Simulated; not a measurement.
**Redistribution: C3H6FI + C2H6O → C3H7FO + C2H5I**

Species: C3H6FI `CC(I)CF`, singlet; C2H6O `CCO`, singlet; C3H7FO `CC(O)CF`, singlet; C2H5I `CCI`, singlet. The partners trade I for OH; both sit on C, so the bond types are kept.

Shapes, held fixed at every level: PBE0-D4/def2-TZVP. Flexible molecules stand in one conformer, not always the lowest. Programs: an electronic-structure code. Electronic energies: no zero-point or thermal term.

```
               level                    kind  ΔE (kJ/mol)  less CCSD(T)/def2-TZVPP
       HF/def2-TZVPP            Hartree–Fock        -21.0                     -5.9
r2SCAN-D4/def2-TZVPP                meta-GGA        -16.6                     -1.5
 B3LYP-D4/def2-TZVPP           global hybrid        -14.8                     +0.3
  PBE0-D4/def2-TZVPP           global hybrid        -15.4                     -0.3
  wB97M-V/def2-TZVPP  range-separated hybrid        -16.8                     -1.7
      MP2/def2-TZVPP     perturbation theory        -12.6                     +2.5
     CCSD/def2-TZVPP   coupled cluster or CI        -16.0                     -0.9
  CCSD(T)/def2-TZVPP   coupled cluster or CI        -15.1                      0.0
```

The highest level, CCSD(T)/def2-TZVPP, gives ΔE = -15.1 kJ/mol; the levels span -21.0 to -12.6. The column of differences is taken from that level and isn't an error. No measured value is set beside it here. For atoms past krypton def2 sets carry core potentials with scalar relativity. Correlated rows may include outer-core shells of I, which these sets cover unevenly.

Run times: 22 timed runs behind this (inputs of 8 to 12 atoms) took 1.5 s to 5.7 min of wall time each (median 5.3 s), on 2 to 4 threads of Arm Neoverse V2 (where recorded). Of these: PBE0-D4/def2-TZVPP single point (4 runs), 1.5 to 3.1 s each; CCSD(T)/def2-TZVPP single point (4 runs), 30 s to 5.7 min each. The times give a sense of scale, and aren't a controlled comparison. Some hosts were shared, so the times are rough. The program was a development build.
